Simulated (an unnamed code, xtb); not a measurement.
One start, two levels: trigermane (intended: SMILES [GeH3][GeH2][GeH3]), bond Ge3-H9 stretched by 0.9 A.

```xyz
11

Ge    -0.7075     1.5682    -1.0925
Ge     0.8859    -0.0676    -0.4154
Ge     0.2508    -1.3921     1.4541
H     -0.2899     2.4065    -2.2656
H     -2.0272     0.9665    -1.4897
H     -1.0436     2.5553    -0.0100
H      2.2207     0.5969    -0.1654
H      1.1932    -0.9654    -1.5933
H     -1.6759    -2.7477     0.9980
H     -0.1198    -0.5771     2.6620
H      1.3128    -2.3438     1.9181
```
Charge 0, spin multiplicity 1.

With GFN2-xTB in xtb 6.7.1 the first stationary point (minimum) lies 157.6 kJ/mol below the start; the intended bonds are there; point group C1.

Task: What does B3LYP (VWN5)/def2-TZVP, restricted in the unnamed code give from the same start?

Result: The same connectivity: the first stationary point (minimum) lies 221.2 kJ/mol below the start; the intended bonds are there; point group C2v.
Distances (Å): Ge1–Ge2 2.447, Ge1–H4 1.541, Ge1–H5 1.540, Ge1–H6 1.540, Ge2–Ge3 2.447, Ge2–H7 1.544, Ge2–H8 1.544, Ge3–H9 1.540, Ge3–H10 1.540, Ge3–H11 1.541; angles (°): Ge2–Ge1–H4 110.7, Ge2–Ge1–H5 110.3, Ge2–Ge1–H6 110.3, H4–Ge1–H5 108.5, H4–Ge1–H6 108.5, H5–Ge1–H6 108.4, Ge1–Ge2–Ge3 112.8, Ge1–Ge2–H7 109.2, Ge1–Ge2–H8 109.2, Ge3–Ge2–H7 109.2, Ge3–Ge2–H8 109.1, H7–Ge2–H8 107.2, Ge2–Ge3–H9 110.3, Ge2–Ge3–H10 110.3 (the first ones only).  Bonds are judged by distance (1.2 times the sum of covalent radii, 1.32 for bridging hydrogen, 1.5 where pieces are held stiffly; atoms across a flat four-ring of two O, N, S or halogen bridges, and doubly bridged s-block atoms, are not joined).
